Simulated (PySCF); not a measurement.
Values are calculated unless marked as measured or tabulated.
**CH4FGeO**

The system: CH4FGeO, a small molecule (built as: Ge site whose three back bonds go to CH3, OH, F); neutral, doublet. The structure, one conformer, was relaxed in the gas phase by PBE0-D3(BJ)/def2-SVP. No frequency run checks that it is a minimum.

SMILES: [CH3][Ge]([OH])[F]

```xyz
8

Ge   -0.211    0.620    0.648
C     0.083    0.113   -1.221
O     0.905   -0.399    1.587
F    -1.821    0.078    1.101
H     1.165    0.034   -1.394
H    -0.357    0.850   -1.905
H    -0.396   -0.867   -1.367
H     0.678   -0.457    2.523
```
(Å; atoms numbered from 1)

EPR values by unrestricted B3LYP, IGLO-III on C F O, def2-TZVP-core on Ge, pcH-1 on H (-core: s and p functions uncontracted, three tight s functions added).

Question: Predict g and the largest hyperfine couplings. Where does the spin sit?

Answer: g = 1.9909, 2.0016, 2.0025. The spin sits on Ge1 (70 %, bonded to 1 C + 1 F + 1 O) by Mulliken populations.
```tsv
atom	isotope	isotropic (MHz)	dipolar, principal values (MHz)
F4	19F	215.8	-143.1, -135.8, 278.9
Ge1	73Ge	-327.9	-50.7, 24.8, 25.9
C2	13C	112.6	-16.6, -15.7, 32.4
O3	17O	-14.4	-43.3, 21.2, 22.1
H7	1H	26.1	-8.4, -0.2, 8.6
H8	1H	-9.8	-11.7, -4.0, 15.7
```

Question: How do the isotropic couplings move with BHandHLYP?

Answer: F4 215.8 to 242.6 MHz, Ge1 -327.9 to -347.2 MHz, C2 112.6 to 114.8 MHz, O3 -14.4 to -19.5 MHz.

Hyperfine couplings lack scalar relativity, which matters from Cu on.

Two timed runs behind this (inputs of 8 atoms) took 1.9 min of wall time each, on one thread of Arm Neoverse N1. The hosts were shared with other jobs.
